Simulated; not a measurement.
Values are calculated unless marked as measured or tabulated.
Q: These are the eigenvalues of the occupied orbitals of an atom or ion with whole-number occupations (eV). Level of theory: scalar-relativistic Kohn-Sham, exchange-only PBE, spin-polarised, spherical densities, finite nucleus; Fermi nuclear charge, rms radius of each element as measured or else 0.836 A^(1/3) + 0.57 fm (a radial shooting solver on a logarithmic mesh with Libxc functionals).

orbital  eigenvalue
1s up     -187481.3
1s down   -187481.2
2s up     -37986.87
2s down   -37986.87
2p up     -28732.15
2p down   -28732.15
3s up     -10146.86
3s down   -10146.86
3p up     -7674.447
3p down   -7674.441
3d up     -6142.300
3d down   -6142.295
4s up     -2874.848
4s down   -2874.839
4p up     -2074.578
4p down   -2074.567
4d up     -1491.516
4d down   -1491.505
4f up     -945.9439
4f down   -945.9335
5s up     -731.7365
5s down   -731.7255
5p up     -466.3137
5p down   -466.2990
5d up     -255.2374
5d down   -255.2143
6s up     -124.8564
6s down   -124.8346
5f up      -62.0559
5f down    -62.0283
6p up      -55.1653
6p down    -55.0894
7s up       -7.8563
6d up       -5.6437
6d down     -5.1970

Which element is it, and in what charge state? The configuration may be excited. Open shells, if any, are filled with parallel spins first.

A: Z = 111, roentgenium, charge 0: Rg in [Rn] 5f14 6d10 7s1. The list shows which subshells hold electrons but not how many an open one holds; the 1s level, -6889.8 hartree, gives Z - s = 117.4 by -(Z - s)^2/2, which with screening and relativity narrows Z to a few neighbours, and the depths of the outer levels then fix element, charge and occupations together.

The calculation behind this took 0.39 s on one thread (processor not recorded).
